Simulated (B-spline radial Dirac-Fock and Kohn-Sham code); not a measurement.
# Magnetic form factor of the 5f shell of No¹⁸⁺

System: nobelium as No¹⁸⁺ in the configuration 1s2 2s2 2p6 3s2 3p6 3d10 4s2 4p6 4d10 4f14 5s2 5p6 5d10 5f4 6s2.

Level of theory: Dirac-Fock orbitals of the configuration average with a finite nucleus; an atomic code on a B-spline grid. ⟨j_K⟩ is the integral of the 5f radial density with the spherical Bessel function j_K(4πsr), s = sin θ/λ.

Hund's rules give S = 2, L = 6, J = 4 for 5f4, so g = 0.600, and the dipole approximation is F = ⟨j0⟩ + C₂⟨j2⟩ with C₂ = (2 − g)/g = 2.333.

| s (Å⁻¹) | ⟨j0⟩ | ⟨j2⟩ | ⟨j4⟩ | ⟨j6⟩ | F (dipole) |
| --- | --- | --- | --- | --- | --- |
| 0 | 1.0000 | 0.0000 | 0.0000 | 0.0000 | 1.0000 |
| 0.1 | 0.9498 | 0.0199 | 0.0001 | 0.0000 | 0.9962 |
| 0.12 | 0.9285 | 0.0282 | 0.0003 | 0.0000 | 0.9943 |
| 0.15 | 0.8903 | 0.0429 | 0.0007 | 0.0000 | 0.9904 |
| 0.18 | 0.8455 | 0.0598 | 0.0014 | 0.0000 | 0.9851 |
| 0.21 | 0.7951 | 0.0784 | 0.0026 | 0.0001 | 0.9780 |
| 0.26 | 0.7019 | 0.1113 | 0.0057 | 0.0002 | 0.9616 |
| 0.31 | 0.6016 | 0.1443 | 0.0106 | 0.0005 | 0.9384 |
| 0.38 | 0.4594 | 0.1857 | 0.0209 | 0.0014 | 0.8928 |
| 0.46 | 0.3085 | 0.2199 | 0.0374 | 0.0036 | 0.8216 |
| 0.56 | 0.1557 | 0.2367 | 0.0627 | 0.0089 | 0.7080 |
| 0.68 | 0.0372 | 0.2202 | 0.0935 | 0.0199 | 0.5511 |
| 0.82 | -0.0210 | 0.1679 | 0.1191 | 0.0376 | 0.3708 |
| 0.99 | -0.0203 | 0.0931 | 0.1259 | 0.0603 | 0.1968 |
| 1.2 | 0.0142 | 0.0256 | 0.1029 | 0.0785 | 0.0738 |
| 1.45 | 0.0410 | -0.0051 | 0.0588 | 0.0782 | 0.0291 |

Radial moments of the shell: ⟨r²⟩ = 0.6966, ⟨r⁴⟩ = 0.7259, ⟨r⁶⟩ = 1.042 in powers of bohr.

Values without a named source are computed, but for edge energies of neutral atoms, which are taken from tables.
